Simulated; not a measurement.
The mean radii <r> (bohr) of the occupied orbitals of an atom or ion are listed with their occupations. All-electron calculation, scalar-relativistic Kohn-Sham, XLYP, spin-polarised, spherical densities, finite nucleus; Fermi nuclear charge, rms radius of each element as measured or else 0.836 A^(1/3) + 0.57 fm. Program: a radial shooting solver on a logarithmic mesh with Libxc functionals.

| orbital | occ. | <r> |
|---|---|---|
| 1s down | 1 | 0.01069 |
| 1s up | 1 | 0.01069 |
| 2s up | 1 | 0.04483 |
| 2s down | 1 | 0.04483 |
| 2p up | 3 | 0.04411 |
| 2p down | 3 | 0.04411 |
| 3s up | 1 | 0.1165 |
| 3s down | 1 | 0.1165 |
| 3p up | 3 | 0.1247 |
| 3p down | 3 | 0.1247 |
| 3d up | 5 | 0.1146 |
| 3d down | 5 | 0.1146 |
| 4s up | 1 | 0.2489 |
| 4s down | 1 | 0.2489 |
| 4p up | 3 | 0.2757 |
| 4p down | 3 | 0.2757 |
| 4d up | 5 | 0.2847 |
| 4d down | 5 | 0.2847 |
| 4f up | 7 | 0.2720 |
| 4f down | 7 | 0.2720 |
| 5s up | 1 | 0.4965 |
| 5s down | 1 | 0.4965 |
| 5p up | 3 | 0.5695 |
| 5p down | 3 | 0.5696 |
| 5d up | 5 | 0.6491 |
| 5d down | 5 | 0.6488 |
| 6s up | 1 | 1.054 |
| 6s down | 1 | 1.049 |
| 6p up | 3 | 1.331 |
| 6p down | 3 | 1.322 |
| 5f up | 7 | 0.8323 |
| 5f down | 7 | 0.8271 |
| 7s up | 1 | 2.668 |
| 7s down | 1 | 2.759 |
| 6d up | 4 | 2.036 |

Name the element and its charge. Open shells, if any, are filled with parallel spins first.

Answer. Z = 107, bohrium, charge +1: Bh+ in [Rn] 5f14 6d4 7s2. The 1s radius gives Z: for a bare nucleus <r> = (2 gamma + 1)/(2Z) with gamma = sqrt(1 - (Z/c)^2), 0.01051 bohr for Z = 107, and screening makes it slightly larger (0.01069 here). The occupations add up to 106, and the charge is Z minus that.

Timing: the calculation behind this took 0.4 s on one thread (processor not recorded).
